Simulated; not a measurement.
Results of a calculation; reference values are marked as such.
Re IX, 67 electrons, occupied as [Kr] 4d10 4f14 5s2 5p3 5f2 (not the ground configuration). Code: a radial shooting solver on a logarithmic mesh with Libxc functionals. Model: Dirac Kohn-Sham, PBE, spin-unpolarised, spherical densities, point nucleus; open shells fill j = l - 1/2 first.

Unscreened Slater integrals over Kohn-Sham orbitals (cm^-1). Large and small components are both included. Empty in this configuration: 5f7/2.

| integral | value |
|---|---|
| F0(5f5/2,5f5/2) | 104230 |
| F2(5f5/2,5f5/2) | 55144 |
| F4(5f5/2,5f5/2) | 37175 |
| F0(5f5/2,5p3/2) | 124190 |
| F2(5f5/2,5p3/2) | 51330 |
| G2(5f5/2,5p3/2) | 35321 |
| G4(5f5/2,5p3/2) | 24286 |
| F0(5f5/2,4f7/2) | 137020 |
| F2(5f5/2,4f7/2) | 27854 |
| F4(5f5/2,4f7/2) | 12568 |
| G2(5f5/2,4f7/2) | 11099 |
| G4(5f5/2,4f7/2) | 8316.5 |
| G6(5f5/2,4f7/2) | 6374.8 |
| F0(5f5/2,4f5/2) | 137220 |
| F2(5f5/2,4f5/2) | 27610 |
| F4(5f5/2,4f5/2) | 12451 |
| G0(5f5/2,4f5/2) | 10062 |
| G2(5f5/2,4f5/2) | 11152 |
| G4(5f5/2,4f5/2) | 8325.7 |
| F0(5f5/2,5f7/2) | 103940 |
| F2(5f5/2,5f7/2) | 54975 |
| F4(5f5/2,5f7/2) | 37068 |
| G2(5f5/2,5f7/2) | 54951 |
| G4(5f5/2,5f7/2) | 37054 |
| G6(5f5/2,5f7/2) | 27621 |
| F0(5p3/2,5p3/2) | 175150 |
| F2(5p3/2,5p3/2) | 95529 |
| F0(5p3/2,4f7/2) | 212740 |
| F2(5p3/2,4f7/2) | 69755 |
| G2(5p3/2,4f7/2) | 28261 |
| G4(5p3/2,4f7/2) | 23787 |
| F0(5p3/2,4f5/2) | 213190 |
| F2(5p3/2,4f5/2) | 69095 |
| G2(5p3/2,4f5/2) | 27519 |
| G4(5p3/2,4f5/2) | 23254 |
| F0(5p3/2,5f7/2) | 123620 |
| F2(5p3/2,5f7/2) | 50702 |
| G2(5p3/2,5f7/2) | 34365 |
| G4(5p3/2,5f7/2) | 23659 |
| F0(4f7/2,4f7/2) | 354250 |
| F2(4f7/2,4f7/2) | 173860 |
| F4(4f7/2,4f7/2) | 110220 |
| F6(4f7/2,4f7/2) | 79625 |
| F0(4f7/2,4f5/2) | 356500 |
| F2(4f7/2,4f5/2) | 174920 |
| F4(4f7/2,4f5/2) | 110880 |
| G2(4f7/2,4f5/2) | 174190 |
| G4(4f7/2,4f5/2) | 110440 |
| G6(4f7/2,4f5/2) | 79792 |
| F0(4f7/2,5f7/2) | 136450 |
| F2(4f7/2,5f7/2) | 27711 |
| F4(4f7/2,5f7/2) | 12541 |
| F6(4f7/2,5f7/2) | 7965.1 |
| G0(4f7/2,5f7/2) | 10126 |
| G2(4f7/2,5f7/2) | 11244 |
| G4(4f7/2,5f7/2) | 8399.2 |
| G6(4f7/2,5f7/2) | 6432.1 |
| F0(4f5/2,4f5/2) | 358800 |
| F2(4f5/2,4f5/2) | 176020 |
| F4(4f5/2,4f5/2) | 111580 |
| F0(4f5/2,5f7/2) | 136650 |
| F2(4f5/2,5f7/2) | 27473 |
| F4(4f5/2,5f7/2) | 12429 |
| G2(4f5/2,5f7/2) | 11200 |
| G4(4f5/2,5f7/2) | 8343.2 |
| G6(4f5/2,5f7/2) | 6383.8 |
| F0(5f7/2,5f7/2) | 103650 |
| F2(5f7/2,5f7/2) | 54813 |
| F4(5f7/2,5f7/2) | 36968 |
| F6(5f7/2,5f7/2) | 27561 |

The calculation behind this took 0.18 s of wall time on one thread (processor not recorded).
